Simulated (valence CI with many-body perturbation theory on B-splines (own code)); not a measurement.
Results of a calculation; reference values are marked as such.
Ladder of approximations for Ac⁴⁰⁺

Level of theory: configuration interaction combined with many-body perturbation theory (CI+MBPT): three valence electrons over a frozen Dirac-Fock core [Kr] 4d10, radial functions for each j: 8 s, 8 p, 9 d, 9 f, 6 g, 3 h, 2 i, with the one-electron correlation potential Σ1 (screened to all orders), the two-electron term Σ2, the three-electron term Σ3, Breit, model QED; selected single and double excitations, second order for the rest (own B-spline code, finite nucleus).

The last digits are not significant, and no measured levels were compared; by estimate large intervals hold to a few tenths of a per cent, small ones and those within an open d or f shell to about a per cent. Core correlation moves these levels by up to 7200 cm⁻¹, and in measured spectra 5 to 20 % of such shifts remained as error; rates that hang on mixing are uncertain with them. Only levels of the ground parity were solved; by the run's estimate the other parity begins above the list, which can be wrong where configurations are misplaced.

Each rung adds one term. CI alone is the Dirac-Coulomb CI over the frozen core; QED comes last and gives the full result, which names the levels. Energies are above (4f5/2^3) J=9/2 on the same rung, in eV.

Levels are named by their leading jj configuration (3d3/2^4 stands for four electrons in 3d with j = 3/2), which in mixed levels can hold well under half, so a name can repeat and another be missing. Letters in brackets count levels of one name in rising energy.

| Level | CI alone | + Σ1 | + Σ2 | + Σ3 | + Breit | Full |
| --- | --- | --- | --- | --- | --- | --- |
| (4f5/2^3) J=3/2 | 6.840 | 6.853 | 6.344 | 6.411 | 6.630 | 6.631 |
| (4f5/2^2 4f7/2) J=11/2 [a] | 10.274 | 10.393 | 10.574 | 10.589 | 10.139 | 10.181 |
| (4f5/2^3) J=5/2 | 10.919 | 10.948 | 10.397 | 10.428 | 10.632 | 10.637 |
| (4f5/2^2 4f7/2) J=9/2 [a] | 14.160 | 14.281 | 14.301 | 14.268 | 13.898 | 13.939 |
| (4f5/2^2 4f7/2) J=13/2 | 15.930 | 16.077 | 16.158 | 16.174 | 15.466 | 15.516 |
| (4f5/2^2 4f7/2) J=5/2 [a] | 16.509 | 16.639 | 16.367 | 16.386 | 16.183 | 16.226 |
| (4f5/2^2 4f7/2) J=3/2 [a] | 16.552 | 16.683 | 16.428 | 16.566 | 16.399 | 16.442 |
| (4f5/2^2 4f7/2) J=7/2 [a] | 16.911 | 17.043 | 16.923 | 16.888 | 16.560 | 16.603 |
| (4f5/2^2 4f7/2) J=15/2 | 19.573 | 19.728 | 19.634 | 19.648 | 18.787 | 18.837 |
| (4f5/2^2 4f7/2) J=7/2 [b] | 19.671 | 19.814 | 19.427 | 19.455 | 19.236 | 19.282 |
| (4f5/2^2 4f7/2) J=1/2 | 22.087 | 22.230 | 21.647 | 21.792 | 21.613 | 21.656 |
| (4f5/2^2 4f7/2) J=11/2 [b] | 22.473 | 22.625 | 22.187 | 22.286 | 21.741 | 21.788 |
| (4f5/2^2 4f7/2) J=3/2 [b] | 22.321 | 22.463 | 21.817 | 21.914 | 21.752 | 21.796 |
| (4f5/2^2 4f7/2) J=5/2 [b] | 22.402 | 22.539 | 21.896 | 21.979 | 21.873 | 21.914 |
| (4f5/2^2 4f7/2) J=9/2 [b] | 23.785 | 23.963 | 23.530 | 23.556 | 23.057 | 23.113 |
| (4f5/2 4f7/2^2) J=13/2 [a] | 24.271 | 24.500 | 24.680 | 24.689 | 23.820 | 23.899 |
| (4f5/2 4f7/2^2) J=9/2 [a] | 27.382 | 27.624 | 27.614 | 27.586 | 26.856 | 26.939 |
| (4f5/2 4f7/2^2) J=15/2 | 28.257 | 28.510 | 28.519 | 28.552 | 27.437 | 27.524 |
| (4f5/2 4f7/2^2) J=7/2 [a] | 27.960 | 28.211 | 28.225 | 28.195 | 27.547 | 27.633 |

**Question.** How does the ionisation energy move along the ladder, and which term matters most?

**Answer.** CI alone 1804.1, + Σ1 1808.0, + Σ2 1815.2, + Σ3 1815.2, + Breit 1814.7, + QED 1814.8 eV. The largest step is Σ2, 7.1 eV. NIST lists 1820 ± 90 eV (theoretical).

The run behind this took 1.8 min of wall time on one thread of Arm Neoverse V1. The host was shared with other jobs, which can slow a run.
